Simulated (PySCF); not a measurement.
Estimate the missing entries of this data sheet.

[W(SH)(CO)5]-, C₅HO₅SW (charge -1 and singlet state).
SMILES: `[O+]#[C-]->[W-]([SH])(<-[C-]#[O+])(<-[C-]#[O+])(<-[C-]#[O+])<-[C-]#[O+]`

```json
{"property": "rotational constants A, B, C", "level": "PBE0-D3(BJ)/def2-SVP", "value": "?"}
{"property": "HOMO energy", "level": "PBE0/def2-SVPD", "value": "-1.84 eV"}
{"property": "LUMO energy", "level": "PBE0/def2-SVPD", "value": "1.85 eV"}
{"property": "lowest singlet excitation", "level": "TDDFT PBE0/def2-SVPD", "value": "?"}
{"property": "strongest line among the 10 lowest singlet transitions", "level": "TDDFT PBE0/def2-SVPD", "value": "S5 at 3.36 eV (369 nm, f = 0.006)"}
{"property": "lowest triplet excitation (Tamm–Dancoff)", "level": "TDA PBE0/def2-SVPD", "value": "?"}
{"property": "static isotropic polarisability", "level": "PBE0/def2-SVPD", "value": "?"}
{"property": "13C chemical shifts (computed TMS as zero) by class", "level": "GIAO B3LYP/pcSseg-1 (def2-TZVP on W)", "value": "?"}
{"property": "1H chemical shifts (computed TMS as zero) by class", "level": "GIAO B3LYP/pcSseg-1 (def2-TZVP on W)", "value": "-3.45 (1 H) ppm"}
```

Electronic properties: PySCF, gas phase, density fitting. Isolated species at its PBE0-D3(BJ)/def2-SVP geometry, gas phase. Atoms past krypton carry effective core potentials; spin–orbit coupling is left out. The geometry's basis has no diffuse functions, a weakness for an anion. Atoms bound to W lack the heavy atom's spin–orbit term in their shielding, so their NMR values are less reliable. NMR classes are plain means over equivalent atoms (diastereotopic ones count apart unless rotation or inversion swaps them), as if these changed places fast; in this geometry the members of some classes differ. No diffuse functions stand in pcSseg-1 (def2-TZVP on W), which bears on an anion's orbital energies.

Question: What is the lowest triplet excitation (Tamm–Dancoff)?

Answer: 2.24 eV.

Question: The static isotropic polarisability?

Answer: 167.1 au.

Question: The lowest singlet excitation?

Answer: 2.53 eV (489 nm, f = 0.002).

Question: The 13C chemical shifts (computed TMS as zero) by class?

Answer: 225.3 (1 C), 221.1 (4 C) ppm.

Question: The rotational constants A, B, C?

Answer: 0.592, 0.584, 0.580 GHz.

The principal polarisabilities are 163.8, 165.6 and 172.0 au; their mean is the isotropic value. With B = h/(8π²I), that is 505.379 GHz u Å² over I, the principal moments of inertia are 853.0, 865.9 and 870.8 u Å² (most abundant isotopes); the inertial defect Ic − Ia − Ib is -848.1 u Å² (zero for a rigid planar frame, negative otherwise). The rotational constants are those of a nearly spherical top.

Wall-clock times with 13 atoms in the input: B3LYP/pcSseg-1 W:def2-TZVP NMR shielding, 1.7 min; TDDFT PBE0/def2-SVPD, 3.3 min; PBE0-D3(BJ)/def2-SVP geometry optimisation, 7 min. They ran on one thread of Intel Xeon at 2.7 GHz. This isn't a like-for-like benchmark. The hosts were shared with other jobs, which can slow a run.
